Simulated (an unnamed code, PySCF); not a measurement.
C$_{4}$H$_{8}$O$_{2}$S, charge +1, doublet, at a GFN2-xTB geometry (a state made from the parent by changing its charge; the spin is typed, not shown lowest), with bond 11-5 at 1.4 times its length. Base run: CASSCF(5,5)/STO-3G in PySCF.

Here is a job for PySCF.
```python
from pyscf import gto, scf, mcscf
import numpy

mol = gto.Mole()
mol.atom = '''
    O     1.59468405    0.85473299   -0.69202083
    S     0.63158185    0.41107873    0.25265913
    O     0.77218712    0.68579639    1.63886818
    C    -1.09518909    0.93910315   -0.32114735
    C    -1.57515492   -0.31164901   -0.99618537
    C    -1.17354630   -1.47740275   -0.10340996
    C     0.32176174   -1.44250510    0.01174410
    H    -1.59735515    1.17823605    0.61472457
    H    -0.99374072    1.81201385   -0.96100753
    H    -2.66374095   -0.24872491   -1.12287368
    H    -0.96088965   -0.45689414   -2.38894160
    H    -1.47200804   -2.44311693   -0.53159871
    H    -1.64607274   -1.39563324    0.87790830
    H     0.74268370   -1.97541975    0.86057423
    H     0.85912035   -1.65873217   -0.91004934
'''
mol.basis = 'sto-3g'
mol.charge = 1
mol.spin = 1
mol.verbose = 4
mol.build()

mf = scf.ROHF(mol)
mf.kernel()
mc = mcscf.CASSCF(mf, 5, 5)
mc.fix_spin_(ss=0.75)
mc.kernel()
occ = numpy.linalg.eigvalsh(mc.fcisolver.make_rdm1(mc.ci, mc.ncas, mc.nelecas))[::-1]
ss = mc.fcisolver.spin_square(mc.ci, mc.ncas, mc.nelecas)[0]
print('natural occupations', occ.round(4), ' <S^2>', round(ss, 4))
```

Programs used: unnamed code, PySCF; a row that names a program was run with it.

Each row names what was changed in the base input (with any setting that the change needs).

```csv
change,ΔE vs base (mEh),natural occupations,<S^2> of the state,outcome
base,0.000,1.97 1.95 1.00 0.05 0.03,0.75,converged
"active space = 9 electrons, 9 orbitals",-68.227,1.97 1.96 1.95 1.92 1.00 0.08 0.04 0.04 0.03,0.75,converged
code = unnamed,-20.359,-,-,converged
orbitals = fixed (CASCI),___,1.99 1.88 1.04 0.07 0.01,0.75,converged
conv_tol = 1e-5,0.006,1.97 1.95 1.00 0.05 0.03,0.75,converged
"active space = 5 electrons, 4 orbitals",-,-,-,not converged
correction = SC-NEVPT2,-301.2,1.97 1.95 1.00 0.05 0.03,0.75,converged
fix_spin_ = off,0.000,1.97 1.95 1.00 0.05 0.03,0.75,converged
"active space = 3 electrons, 3 orbitals",19.800,1.96 1.00 0.04,0.75,converged
"active space = 7 electrons, 6 orbitals",-,-,-,not converged
orbitals = fixed (CASCI); correction = SC-NEVPT2,___,1.99 1.88 1.04 0.07 0.01,0.75,converged
```

Some entries are withheld; supply them.


- orbitals = fixed (CASCI), ΔE vs base (mEh): 60.979
- orbitals = fixed (CASCI); correction = SC-NEVPT2, ΔE vs base (mEh): -305.5

Active orbitals are taken around the Fermi level unless the row says otherwise; CASSCF can end in different local minima, and two programs can end on different orbitals. State-averaged rows give the lowest state.

Open shells are given as the SCF converged; they aren't shown to be the lowest states, and a large step between rows can be another state.
